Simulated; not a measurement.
Results of a calculation; reference values are marked as such.
Sn0.5+, configuration [Kr] 4d10 5s2 5p(up 1, down 0.5) (fractional occupations, a model configuration).

Code: a radial shooting solver on a logarithmic mesh with Libxc functionals. Model: scalar-relativistic Kohn-Sham, PBE, spin-polarised, spherical densities, point nucleus.

Energy parts (hartree):
total: -6177.10787
kinetic: 6449.49480
electron-nucleus: -14930.74715
Hartree: 2468.81357
exchange-correlation: -164.66909

Orbitals (lengths in bohr, moments of r in powers of bohr; <r^-3> diverges for s and p1/2; r(max) is where P^2 peaks):
orbital	occ.	eigenvalue (hartree)	<r^-3>	<r>	r(max)
1s up	1	-1066.394	-	0.02905	0.01877
1s down	1	-1066.394	-	0.02905	0.01877
2s up	1	-161.1048	-	0.1255	0.1061
2s down	1	-161.1048	-	0.1255	0.1061
2p up	3	-144.6355	4696	0.1096	0.08494
2p down	3	-144.6353	4696	0.1096	0.08494
3s up	1	-31.20113	-	0.3393	0.3075
3s down	1	-31.20088	-	0.3393	0.3075
3p up	3	-25.81962	869.5	0.3377	0.3010
3p down	3	-25.81932	869.5	0.3377	0.3010
3d up	5	-17.53678	119.6	0.3146	0.2511
3d down	5	-17.53652	119.6	0.3146	0.2511
4s up	1	-5.06065	-	0.8186	0.7456
4s down	1	-5.06005	-	0.8186	0.7456
4p up	3	-3.43527	156.4	0.8859	0.7884
4p down	3	-3.43461	156.5	0.8858	0.7884
4d up	5	-1.08868	14.55	1.099	0.8869
4d down	5	-1.08692	14.58	1.097	0.8867
5s up	1	-0.52116	-	2.355	2.004
5s down	1	-0.50880	-	2.350	1.996
5p up	1	-0.25715	10.43	3.047	2.495
5p down	0.5	-0.24383	10.42	3.063	2.488

The highest occupied level is 5p down at -6.635 eV. Summed over all electrons, <r^2> = 52.35 bohr^2, which gives a Langevin (diamagnetic) susceptibility term of -41.5 x 10^-6 cm^3/mol. The density falls to 0.001 e/bohr^3 at r = 4.47 bohr. Spin moment in Bohr magnetons: 0.5.

The calculation behind this took 0.2 s of wall time on one thread (processor not recorded).
